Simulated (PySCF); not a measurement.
# H5BNSi (charge 1, multiplicity 1)

Calculation: B3LYP-D3(BJ)/def2-TZVP in PySCF. In this run the bonds changed from the drawn structure B[N+][SiH3].

| Property | Result |
|---|---|
| HOMO | -14.55 eV |
| LUMO | -7.97 eV |
| HOMO–LUMO gap | 6.58 eV |
| total energy | -371.9143 Ha |
| cost | very roughly 23 core-seconds |

```xyz
8

B      1.4086     0.8573    -0.2568
N      0.7752    -0.2317     0.0630
Si    -1.0926    -0.3447     0.1061
H      1.9195     1.8647    -0.5521
H      1.2723    -1.0880     0.3089
H     -1.3919    -0.6947     1.4989
H     -1.4057    -1.3800    -0.8849
H     -1.4854     1.0171    -0.2831
```
Charge +1, spin multiplicity 1.
